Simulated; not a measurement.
Match the barriers

Saddle point of CH₇BO₂, closed shell (BH₃O₂ ([OH][BH][OH]) + CH₄ → CH₅BO₂ ([CH3][B]([OH])[OH]) + H₂; bonds formed: B1–C6, H2–H5; bonds broken: B1–H2, H5–C6), PBE0-D4/def2-TZVP structure:

```tsv
atom	x (Å)	y (Å)	z (Å)
B1	0.4648	0.0609	-0.3117
H2	0.9191	-1.1446	-0.6899
O3	0.1087	0.6645	-1.5330
O4	1.3325	0.6521	0.6263
H5	0.0450	-1.1310	-0.0942
C6	-0.9649	-0.4078	0.6331
H7	-0.2764	1.5320	-1.3899
H8	2.1601	0.9110	0.2171
H9	-1.8207	-0.7525	0.0532
H10	-1.1366	0.6227	0.9532
H11	-0.8317	-1.0071	1.5358
```

Basis: def2-TZVPP, with def2-QZVPP for the basis limit; cores frozen in the correlated methods. B3LYP uses VWN-RPA correlation. Extrapolation: Hartree–Fock as exp(−7.88 √X), correlation as X^−2.97. Four methods, as single points on the PBE0-D4 structures, gave these electronic barriers from the start structure: 224.4, 263.7, 282.1, 344.0 kJ/mol.

(1) The methods were, in alphabetical order, B3LYP-D4, BHLYP-D4, HF, PBE-D4. Which gave which? (A judgement: the text doesn't fix the answer.)

The T1 diagnostic stays at or below 0.012. The start structure is not quite a true minimum (one mode of 38i cm⁻¹).

## Answers

(1) Computed: PBE-D4 224.4; B3LYP-D4 263.7; BHLYP-D4 282.1; HF 344.0 kJ/mol. For comparison, CCSD(T) at an estimated basis limit (MP2 extrapolated from triple and quadruple zeta, plus CCSD(T) − MP2 in triple zeta) gives 263.6 kJ/mol.

Labels in which every atom is bracketed show which atoms are joined, not bond orders.

For scale, one of the runs: CCSD(T)/def2-TZVPP, 222 basis functions, launched by `dft run in.yaml --threads 4 --pin off --events-out ev --progress --plain --max-ram 9574MiB`. The run took 72 s on 4 CPU threads of an Arm Neoverse V1 (shared host), with 3.8 GiB of host memory at its peak.
